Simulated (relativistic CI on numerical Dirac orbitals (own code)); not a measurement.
## Crystal-field levels of Cm²⁺, 5f8

Calculated by Dirac-Coulomb-Breit CI, KLI orbitals optimised for each configuration, a model potential for QED, valence Slater integrals scaled by 0.8, one configuration in a parametric crystal field (own radial code).

Field parameters in Wybourne normalisation. The field is a parameter set, without covalency.

S and J are read from ⟨S²⟩ = S(S + 1) and ⟨J²⟩ = J(J + 1) of each level; they are not fictitious spins.

D3h, B20 = 440, B40 = -660, B60 = -320, B66 = 80 cm⁻¹, the lowest 16 levels:

```csv
E (cm⁻¹),Degeneracy,S,J
0.0,1,2.77,6.00
0.0,1,2.77,6.00
143,2,2.77,6.00
222,2,2.77,6.00
235,1,2.77,6.00
240,2,2.77,6.00
249,1,2.77,6.00
250,2,2.77,6.00
252,1,2.76,6.00
3825,1,2.57,4.07
3853,1,2.55,4.03
3882,2,2.64,4.32
3914,2,2.60,4.19
3941,2,2.57,4.09
3954,1,2.54,4.00
4002,1,2.83,4.94
```

D4h, B20 = 2720, B40 = -1320, B44 = 140, B60 = -370, B64 = -1420 cm⁻¹, the lowest 10 levels:

| E (cm⁻¹) | Degeneracy | Irrep | S | J |
| --- | --- | --- | --- | --- |
| 0.0 | 1 | B2 | 2.77 | 6.00 |
| 0.0 | 1 | B1 | 2.77 | 6.00 |
| 504 | 2 | E | 2.77 | 5.98 |
| 892 | 1 | A1 | 2.76 | 5.96 |
| 895 | 1 | A2 | 2.76 | 5.96 |
| 1169 | 2 | E | 2.76 | 5.97 |
| 1326 | 1 | B2 | 2.76 | 5.97 |
| 1355 | 1 | B1 | 2.77 | 5.99 |
| 1427 | 2 | E | 2.77 | 5.99 |
| 1451 | 1 | A1 | 2.77 | 5.99 |

The next free-ion level lies 3735 cm⁻¹ above the lowest; the field splits the ground level into components whose J stays near 6 as long as their spread is small against that gap.

Levels of this model without a field, named by their leading LS term (the scale mimics covalency, so terms lie below those of the real free ion): 7F_6 0, 7F_4 3735, 7F_5 3864, 7F_3 6086, 7F_2 6618, 7F_1 7722, 7F_0 7954, 5D_4 13135 cm⁻¹.
